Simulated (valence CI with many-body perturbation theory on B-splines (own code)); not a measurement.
Values are calculated unless marked as measured or tabulated.
**Hyperfine factors and g values of Fl**

Method: configuration interaction combined with many-body perturbation theory (CI+MBPT): four valence electrons over a frozen Dirac-Fock core [Rn] 5f14 6d10, radial functions for each j: 11 s, 11 p, 9 d, 7 f, 5 g, 2 h, 1 i, with the one-electron correlation potential Σ1 (screened to all orders), the two-electron term Σ2, the three-electron term Σ3, Breit, model QED; selected single and double excitations, second order for the rest, scaled by the run's own slope (own B-spline code, finite nucleus).

Mean errors against measured p-block spectra of neutral and singly charged atoms are about 60 cm⁻¹ for light ones, 150 cm⁻¹ for heavy ones and 200 to 350 for 6p and 7p shells, the worst levels three or four times that. The list stops below the first excitations out of the core.

A/g_I is the dipole constant over the nuclear g factor μ/I (μ in nuclear magnetons, uniformly magnetised nucleus), B/Q the quadrupole constant per barn. Both hold the static response of the core; the bare values leave it out. Large factors of s and p1/2 electrons are usually good to 5 to 10 %; those of open d and f shells near neutrality can be off by tens of per cent, and small factors of p3/2, d and f electrons come from cancelling terms and can be off by a factor of two or in sign, in half-filled shells by more. B is blank for J = 1/2, where it vanishes, and for nearly pure S terms. Energies count from the lowest level. Levels with J = 0 are left out.

Levels are named by their leading jj configuration (3d3/2^4 stands for four electrons in 3d with j = 3/2), which in mixed levels can hold well under half, so a name can repeat and another be missing.

```tsv
Level	E (cm⁻¹)	g	A/g_I (MHz)	A/g_I bare	B/Q (MHz/b)	B/Q bare
(7s^2 7p1/2 7p3/2) J=1	28283	1.499	-17600	-16000	1070	799
(7s^2 7p1/2 7p3/2) J=2	30497	1.188	13900	12800	944	629
(7s^2 7p1/2 8s) J=1	43901	1.340	40300	37100	-136	-109
(7s^2 7p1/2 8p1/2) J=1	51388	0.666	35400	32600	-5.18	-4.33
(7s^2 7p1/2 8p3/2) J=1	54846	1.496	-16900	-15500	126	93.2
(7s^2 7p1/2 8p3/2) J=2	55016	1.170	16700	15400	168	119
(7s^2 7p1/2 7d3/2) J=2	55553	0.772	16800	15400	14.1	-25.7
(7s^2 7p1/2 7d3/2) J=1	55972	0.830	-16300	-15000	-19.2	-28.6
(7s^2 7p1/2 7d5/2) J=2	55980	1.280	-11100	-10200	-37.7	-66.5
(7s^2 7p1/2 7d5/2) J=3	56055	1.113	11200	10300	-70.1	-99.0
(7s^2 7p1/2 9s) J=1	57363	1.331	35700	32900	-28.8	-24.0
```

The calculation behind this took 3.3 min of wall time on one thread of Intel Xeon at 2.3 GHz. The host was shared, so the time is rough.
